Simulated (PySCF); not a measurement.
Run record: geometry optimisation, [PdMe(CO)3]- (`[CH3][Pd-](<-[C-]#[O+])(<-[C-]#[O+])<-[C-]#[O+]`).

Computed with PBE0-D3(BJ)/def2-SVP geometry optimisation, gas phase, def2 core potentials past Kr (PySCF 2.14.0). Start geometry: GFN2-xTB. A driver script takes a list of jobs; this job's settings line and coordinates (Å) are shown.

Input:
```
{"job": {"xc": "PBE0", "basis": "def2-SVP", "d3": "d3bj", "grid": 1, "maxiter": 30, "shake": 0.03, "kind": "geom"}, "charge": -1, "multiplicity": 1}
Pd     0.093610    -0.049820    -0.929480
C     -0.060300    -0.062740     1.411830
H     -1.123140    -0.234770     1.751570
H      0.403330     0.901290     1.842830
H      0.585000    -0.871270     1.775760
C      1.984200     0.043700    -1.144820
O      3.150500     0.000780    -0.857110
C     -0.899670     1.752580    -1.123030
O     -1.477030     2.730050    -0.712580
C     -0.974460    -1.672590    -1.145140
O     -1.583990    -2.622710    -0.838960
```

Output:
```
step   0  E = -507.10551581  max force = 0.084467
step   1  E = -507.12312576  max force = 0.010214
step   2  E = -507.12382250  max force = 0.005177
step   3  E = -507.12426691  max force = 0.005152
step   4  E = -507.12444387  max force = 0.003114
step   5  E = -507.12461120  max force = 0.001836
step   6  E = -507.12469866  max force = 0.002285
step   7  E = -507.12473713  max force = 0.001734
step   8  E = -507.12475276  max force = 0.000813
step   9  E = -507.12475593  max force = 0.000960
step  10  E = -507.12475779  max force = 0.000894
step  11  E = -507.12476229  max force = 0.000492
step  12  E = -507.12476281  max force = 0.000323
optimisation converged
```

Energies in Eh; «max force» is the largest Cartesian gradient component in Eh/bohr.

How much energy does the optimisation release, in eV?

E(step 0) − E(last step) = 0.019247 Eh, which is 0.524 eV.

Give the first gradient maximum in eV/Å.

With 1 Eh/bohr = 51.422 eV/Å, 4.343 eV/Å.

Summary of the converged run: final energy -507.12476 Eh after 12 steps.

Give the final coordinates.

0.100 Å rms from the input after alignment:
```
atom  x, y, z in Å
Pd1    0.0617    0.0326   -0.8309
C2    -0.0402   -0.0479    1.3771
H3    -1.0781   -0.2056    1.7151
H4     0.3249    0.8921    1.8229
H5     0.5749   -0.8746    1.7697
C6     1.9943   -0.0083   -0.9871
O7     3.1335   -0.0663   -0.8016
C8    -0.9021    1.7017   -1.0526
O9    -1.4979    2.6790   -0.8944
C10   -0.9315   -1.6092   -1.1190
O11   -1.5414   -2.5789   -0.9686
```

The run took 2.3 min on an Intel Xeon Platinum 8488C with one thread, on a shared host, and the process peaked at 0.55 GiB of memory.
Labels such as C1 count atoms from 1, the log's own numbers from 0.
